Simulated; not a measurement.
Results at the PBE0-D4/def2-TZVP geometry: zero-point energy (PBE0-D4/def2-TZVP) 143.6 kJ/mol; LUMO energy (ωB97M-V/def2-TZVPP) 2.00 eV; HOMO energy (ωB97M-V/def2-TZVPP) -11.14 eV.

Each molecule was computed in one conformer, which needn't be the lowest.

(1) Which molecule gave them?
A. `CN=C(F)F`
B. `C#CSCN`
C. `O[SiH]1[SiH2]S1`
D. `F/C=N\CF`

## Answers

(1) D. The others give `CN=C(F)F`: 142.1, 2.83, -10.93; `O[SiH]1[SiH2]S1`: 111.7, 1.29, -9.03; `C#CSCN`: 198.7, 1.76, -8.67.

Wall-clock times of runs on species here: PBE0-D4/def2-TZVP vibrational analysis (4 runs), 72 s to 2.4 min each. They ran on 2 to 4 threads of various AMD EPYC and Arm Neoverse processors (where recorded). Some shared hosts; development build.
